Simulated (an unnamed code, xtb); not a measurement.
One start relaxed at several levels (xtb for GFN2-xTB, else the unnamed code in def2-TZVP with def2 ECPs; the unnamed code runs restricted): ZrOF2, start shape: pyramidal, angles summing to 284°.

```xyz
4

Zr     0.2763     0.6126     0.5986
O     -0.1747     1.2112    -1.4300
F     -1.6639    -0.6192     0.8607
F      1.5624    -1.2046    -0.0292
```
Charge 0, spin multiplicity 1.

Bonds are judged by distance (1.2 times the sum of covalent radii, 1.32 for bridging hydrogen, 1.5 where pieces are held stiffly; atoms across a flat four-ring of two O, N, S or halogen bridges, and doubly bridged s-block atoms, are not joined).

| level | first stationary point | lowering from it (kcal/mol) | final structure | point group | F–Zr bonds (Å) | O–Zr bonds (Å) | lowest mode (cm⁻¹) | rough cost (core-s, shared machine) |
|---|---|---|---|---|---|---|---|---|
| GFN2-xTB | minimum | 0.0 | same bonds, pyramidal, angles summing to 337° | Cs | 1.869 | 1.746 | 94 | - |
| PBE-D3(BJ) | minimum | 0.0 | ___ | Cs | ___ | ___ | ___ | 50 |

Question: Estimate the withheld PBE-D3(BJ) entries.

Answer: 
- PBE-D3(BJ), final structure: same bonds, pyramidal, angles summing to 338°
- PBE-D3(BJ), F–Zr bonds (Å): 1.945
- PBE-D3(BJ), O–Zr bonds (Å): 1.757
- PBE-D3(BJ), lowest mode (cm⁻¹): 113
